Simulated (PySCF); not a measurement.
## Fractional electron number in Po (polonium, neutral)

The 6p beta orbital of [Xe] 4f14 5d10 6s2 6p4 is emptied in steps (occupation f), with all orbitals relaxed, ending at [Xe] 4f14 5d10 6s2 6p3. Computed with PySCF 2.14 in aug-cc-pVTZ-PP with ECP60MDF, with a scalar-relativistic core potential. The exact energy is a straight line in f; departures are measured from the line between the end points of the same method.

| f | UHF (eV) | LDA (eV) | PBE (eV) | PBE0 (eV) | r2SCAN (eV) | LC-wPBE (eV) | BHandHLYP (eV) | B3LYP (eV) | r2SCAN0 (eV) |
| --- | --- | --- | --- | --- | --- | --- | --- | --- | --- |
| 1 | 0.000 | 0.000 | 0.000 | 0.000 | 0.000 | 0.000 | 0.000 | 0.000 | 0.000 |
| 0.75 | 0.123 | -0.654 | -0.628 | -0.443 | -0.572 | 0.019 | -0.290 | -0.508 | -0.407 |
| 0.5 | 0.156 | -0.878 | -0.841 | -0.592 | -0.748 | 0.027 | -0.394 | -0.683 | -0.531 |
| 0.25 | 0.112 | -0.662 | -0.633 | -0.444 | -0.542 | 0.022 | -0.301 | -0.516 | -0.382 |
| 0 | 0.000 | 0.000 | 0.000 | 0.000 | 0.000 | 0.000 | 0.000 | 0.000 | 0.000 |

Q: For PBE0, how does the orbital energy at f = 1 compare with the removal energy?

A: −ε = 5.927 eV against a total-energy difference of 8.284 eV. By Janak's theorem ε = ∂E/∂f, so the gap between them reflects the curvature. Along the path −ε is 7.098 (f = 0.75), 8.282 (f = 0.5), 9.468 (f = 0.25) eV.

| method | E(f=0) − E(f=1) (eV) | −ε at f=1 (eV) | −ε at f=0.5 (eV) |
| --- | --- | --- | --- |
| UHF | 7.266 | 7.953 | 7.239 |
| LDA | 8.602 | 5.141 | 8.582 |
| PBE | 8.303 | 4.975 | 8.289 |
| PBE0 | 8.284 | 5.927 | 8.282 |
| r2SCAN | 8.249 | 5.171 | 8.325 |
| LC-wPBE | 8.300 | 8.400 | 8.307 |
| BHandHLYP | 8.316 | 6.791 | 8.287 |
| B3LYP | 8.482 | 5.799 | 8.460 |
| r2SCAN0 | 8.269 | 6.072 | 8.331 |

Reference removal energy between the ground levels: 8.418 eV (measured; NIST Atomic Spectra Database, ionization energies). The calculation has no spin-orbit coupling. UHF lacks correlation.

Run times: 9 timed runs behind this took 0.43 to 7.1 s of wall time each (median 3.4 s), on one thread of Intel Xeon Platinum 8488C. The hosts were shared, so the times are rough.
